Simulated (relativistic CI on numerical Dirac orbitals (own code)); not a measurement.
**Np XXXVII: computed level list**

Method of calculation: Dirac-Coulomb-Breit CI, orbitals from a KLI potential per configuration, QED by a radiative potential, unscaled Slater integrals (own radial code, finite nucleus).

Configurations in the expansion (outside the closed core [Ar] 3d10): 4s2.4p6.4d10.4f11, 4s2.4p6.4d9.4f12, 4s2.4p6.4d10.4f10.5s, 4s2.4p6.4d8.4f13, 4s2.4p6.4d10.4f9.5s2, 4s2.4p6.4d10.4f10.5p, 4s2.4p6.4d10.4f9.5s.5p, 4s2.4p5.4d10.4f12, 4s2.4p6.4d10.4f10.5d, 4s2.4p6.4d10.4f9.5p2, 4s2.4p6.4d9.4f11.5s, 4s2.4p6.4d9.4f10.5s2, 4s.4p6.4d10.4f12, 4s2.4p4.4d10.4f13, 4s2.4p6.4d10.4f10.6s, 4s2.4p5.4d9.4f13, 4p6.4d10.4f13, 4s.4p6.4d9.4f13, 4s.4p6.4d10.4f11.5s, 4s.4p5.4d10.4f13, 4p6.4d10.4f12.5s. Levels of other configurations are missing.

The lowest level is 4s2.4p6.4d10.4f11 4I°_15/2, with 84 % of that term; Hund's rules for 4s2.4p6.4d10.4f11 give 4I° with J = 15/2, in agreement.

```
No.      Configuration  Term     J  E (cm⁻¹)    %  Next component (%)   jj configuration (%)
  1  4s2.4p6.4d10.4f11   4I°  15/2       0.0   84              16 2K°           4f7/2^5 (93)
  2  4s2.4p6.4d10.4f11   2G°   9/2   35654.3   45              35 4F°           4f7/2^5 (98)
  3  4s2.4p6.4d10.4f11   2H°  11/2   47923.0   53              33 4G°           4f7/2^5 (92)
  4  4s2.4p6.4d10.4f11   2P°   3/2   56842.4   38              34 2D°           4f7/2^5 (98)
  5  4s2.4p6.4d10.4f11   4I°  13/2   92589.5   95               5 2K°   4f5/2^5 4f7/2^6 (97)
  6  4s2.4p6.4d10.4f11   2D°   5/2   96904.9   57              20 4F°           4f7/2^5 (88)
  7  4s2.4p6.4d10.4f11   2F°   7/2  117724.2   41              20 4F°           4f7/2^5 (84)
  8  4s2.4p6.4d10.4f11   2H°   9/2  124715.6   37              35 4F°   4f5/2^5 4f7/2^6 (97)
  9  4s2.4p6.4d10.4f11   4G°  11/2  134512.9   46              34 4I°   4f5/2^5 4f7/2^6 (88)
 10  4s2.4p6.4d10.4f11   4F°   7/2  138153.5   55              35 2G°   4f5/2^5 4f7/2^6 (97)
 11  4s2.4p6.4d10.4f11   4S°   3/2  142373.7   49              24 2D°   4f5/2^5 4f7/2^6 (98)
 12  4s2.4p6.4d10.4f11   2K°  15/2  147701.3   67              18 2L°   4f5/2^5 4f7/2^6 (90)
 13  4s2.4p6.4d10.4f11   4G°   9/2  158336.5   68              16 4F°   4f5/2^5 4f7/2^6 (96)
 14  4s2.4p6.4d10.4f11   2D°   5/2  167261.2   47              29 4F°   4f5/2^5 4f7/2^6 (89)
 15  4s2.4p6.4d10.4f11   2P°   1/2  174022.9   82              18 4D°   4f5/2^5 4f7/2^6 (98)
 16  4s2.4p6.4d10.4f11   2I°  13/2  181295.0   58              41 2K°   4f5/2^5 4f7/2^6 (96)
 17  4s2.4p6.4d10.4f11   2H°  11/2  189492.4   48              44 2I°   4f5/2^5 4f7/2^6 (90)
 18  4s2.4p6.4d10.4f11   4D°   3/2  191671.2   37              33 2D°   4f5/2^5 4f7/2^6 (90)
 19  4s2.4p6.4d10.4f11   4D°   7/2  195079.9   69              11 4G°   4f5/2^5 4f7/2^6 (88)
 20  4s2.4p6.4d10.4f11   4G°   5/2  195122.6   40              29 2F°   4f5/2^5 4f7/2^6 (95)
 21  4s2.4p6.4d10.4f11   2L°  17/2  197390.8  100                      4f5/2^5 4f7/2^6 (100)
 22  4s2.4p6.4d10.4f11   4I°  11/2  206900.8   52              27 2H°   4f5/2^4 4f7/2^7 (87)
 23  4s2.4p6.4d10.4f11   4I°   9/2  220295.2   37              19 4G°   4f5/2^4 4f7/2^7 (67)
 24  4s2.4p6.4d10.4f11   2H°   9/2  233706.2   55              32 2G°   4f5/2^5 4f7/2^6 (64)
 25  4s2.4p6.4d10.4f11   2G°   7/2  246847.8   57              30 4G°   4f5/2^4 4f7/2^7 (79)
 26  4s2.4p6.4d10.4f11   4F°   5/2  252706.7   41              40 2D°   4f5/2^4 4f7/2^7 (97)
 27  4s2.4p6.4d10.4f11   2P°   3/2  256622.7   29              26 4F°   4f5/2^4 4f7/2^7 (91)
 28  4s2.4p6.4d10.4f11   2K°  13/2  264077.5   54              41 2I°   4f5/2^4 4f7/2^7 (93)
 29  4s2.4p6.4d10.4f11   2G°   7/2  281262.6   74              17 4G°   4f5/2^5 4f7/2^6 (66)
 30  4s2.4p6.4d10.4f11   2D°   3/2  288681.6   40              27 4D°   4f5/2^4 4f7/2^7 (92)
```

Energies count from the lowest computed level; ° marks odd parity. Filled j subshells are mostly left out of the jj labels.

The mean weight of the leading LS term, summed over parents, in these 30 levels is 55 %, and that of the leading jj configuration (from the same eigenvectors) 90 %, so the LS labels are nominal.

At this charge energies of transitions that change n are usually good to better than 1 %, and those within a shell (Δn = 0) to a few per cent. Terms inside the open d or f shell come out too wide with unscaled integrals, by 10 to 20 % near the neutral atom and by less at high charge.

LS names give the leading component of a level, which can be under half, so a name can repeat, a term be missing and a line seem to break the LS rules.

The calculation behind this took 17 s of wall time on one thread (processor not recorded).
